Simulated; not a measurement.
Reactions of C2H5AlCl2 (`[AlH2][CH2]C(Cl)Cl`).

Gas-phase electronic energies from the program, PBE0-D4/def2-TZVP geometries. CBS: MP2 limit from def2 TZ/QZ plus the TZ coupled-cluster correction, frozen cores. This one scheme is used for every species. DFT in def2-TZVPP. Each species was taken in one conformer, which may not be the lowest. Close contacts that the SMILES don't draw, and that count in the energies: Cl···Al 2.53 Å in `[AlH2][CH2]C(Cl)Cl`; Al···F 2.03 Å in `N[SiH](F)[CH2][AlH2]`; Al···S 2.51 Å in `N=CS[CH2][AlH2]`.

```
                                                                      reaction  r2SCAN-D4 (kJ/mol)  HF/CBS(def2) (kJ/mol)
                      `[AlH2][CH2]C(Cl)Cl` + `BF` → `F[BH][AlH2]` + `CC(Cl)Cl`                  64                     37
            `[AlH2][CH2]C(Cl)Cl` + `CC(N)=S` → `CC(=S)[NH][AlH2]` + `CC(Cl)Cl`                 -69                    -98
             `[AlH2][CH2]C(Cl)Cl` + `OC1CC1` → `O[C]1([AlH2])CC1` + `CC(Cl)Cl`                  30                     13
          `[AlH2][CH2]C(Cl)Cl` + `N[SiH2]F` → `N[SiH](F)[CH2][AlH2]` + `ClCCl`                 -56                    -59
`[AlH2][CH2]C(Cl)Cl` + `[CH3][AlH][OH]` → `[CH3][Al]([OH])[AlH2]` + `CC(Cl)Cl`                  23                     -4
                           `[AlH2][CH2]C(Cl)Cl` + H₂ → `ClCCl` + `[CH3][AlH2]`                 -22                    -74
                   `[AlH2][CH2]C(Cl)Cl` + `N=CS` → `N=CS[CH2][AlH2]` + `ClCCl`                  20                     19
     `[AlH2][CH2]C(Cl)Cl` + `[SiH3][SiH3]` → `[AlH2][SiH2][SiH3]` + `CC(Cl)Cl`                   5                    -12
```

Give the CCSD(T)/CBS values in the same order. (Estimate.)

The program gave: 56, -82, 21, -56, 14, -29, 20, 0 kJ/mol.

Largest T1 diagnostic: 0.017, for `CC(=S)[NH][AlH2]`.

Wall-clock times of runs on species here (2 to 12 atoms): PBE0-D4/def2-TZVPP single point (19 runs), 0.05 to 4 s each; r2SCAN-D4/def2-TZVPP single point (19 runs), 0.2 to 6.5 s each; PBE0-D4/def2-TZVP relaxation (19 runs), 0.15 s to 3.6 min each; CCSD(T)/def2-TZVPP single point (19 runs), 0.1 s to 2.8 min each; PBE0-D4/def2-TZVP vibrational analysis (13 runs), 0.15 s to 2.6 min each. They ran on 2 to 4 threads of various AMD EPYC, Arm Neoverse and Intel Xeon processors (where recorded). Some hosts were shared with other jobs. The program was a development build.
